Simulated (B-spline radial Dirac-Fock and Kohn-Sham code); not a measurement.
Photoelectron lines of Bk at 3080 eV

System: the free berkelium atom, [Rn] 5f9 7s2.

Method: independent-particle photoionisation in a Dirac-Hartree-Slater potential with a Latter tail, all multipoles, thresholds from Dirac-Fock ΔSCF. Computed with a B-spline atomic structure program. The asymmetry parameter β is from the dipole term alone. Kinetic energies are from the vacuum level. Open shells are spread statistically over j, without multiplet splitting.

| subshell | electrons | binding (eV) | kinetic (eV) | σ (kb) | β |
| --- | --- | --- | --- | --- | --- |
| 4s | 2 | 1758.9 | 1321.1 | 11.4 | 1.55 |
| 4p1/2 | 2 | 1572.2 | 1507.8 | 12.8 | 1.39 |
| 4p3/2 | 4 | 1258.4 | 1821.6 | 42.1 | 1.36 |
| 4d3/2 | 4 | 963.4 | 2116.6 | 54.6 | 1.16 |
| 4d5/2 | 6 | 906.8 | 2173.2 | 77.1 | 1.31 |
| 4f5/2 | 6 | 516.6 | 2563.4 | 46.6 | 1.08 |
| 4f7/2 | 8 | 501.7 | 2578.3 | 57.9 | 1.06 |
| 5s | 2 | 409.0 | 2671.0 | 3.70 | 1.64 |
| 5p1/2 | 2 | 331.9 | 2748.1 | 3.99 | 1.63 |
| 5p3/2 | 4 | 254.4 | 2825.6 | 11.0 | 1.53 |
| 5d3/2 | 4 | 139.2 | 2940.8 | 11.1 | 1.33 |
| 5d5/2 | 6 | 127.5 | 2952.5 | 15.3 | 1.42 |
| 5f5/2 | 3.86 | 7.00 | 3073.0 | 3.02 | 1.13 |
| 5f7/2 | 5.14 | 5.46 | 3074.5 | 3.64 | 1.10 |
| 6s | 2 | 62.14 | 3017.9 | 0.778 | 1.65 |
| 6p1/2 | 2 | 37.45 | 3042.5 | 0.707 | 1.66 |
| 6p3/2 | 4 | 24.91 | 3055.1 | 1.66 | 1.56 |
| 7s | 2 | 5.13 | 3074.9 | 0.0620 | 1.66 |

Branching ratios of the spin-orbit partners (statistical value in brackets): 4p 3.29 (2.00), 4d 1.41 (1.50), 4f 1.24 (1.33), 5p 2.77 (2.00), 5d 1.38 (1.50), 5f 1.21 (1.33), 6p 2.34 (2.00).

Run: 17 s of CPU time on 1 thread of Neoverse-N1 (shared host), peak memory 0.53 GiB.
